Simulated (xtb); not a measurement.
Harmonic IR lines of one isomer of CH8Si3, unscaled. Method: GFN2-xTB in xtb.

wavenumber (cm⁻¹): 539 (m), 590 (m), 602 (w), 739 (w), 793 (w), 808 (m), 835 (w), 2094 (m), 2161 (m), 2177 (vs), 3027 (w)

Task: Identify which structure gives these lines.
(A) `C[SiH]1[SiH2][SiH2]1`
(B) `[SiH2]=[SiH]C[SiH3]`
(C) `C1[SiH2][SiH2][SiH2]1`
(D) `[SiH2]=C[SiH2][SiH3]`

Result: A, `C[SiH]1[SiH2][SiH2]1`
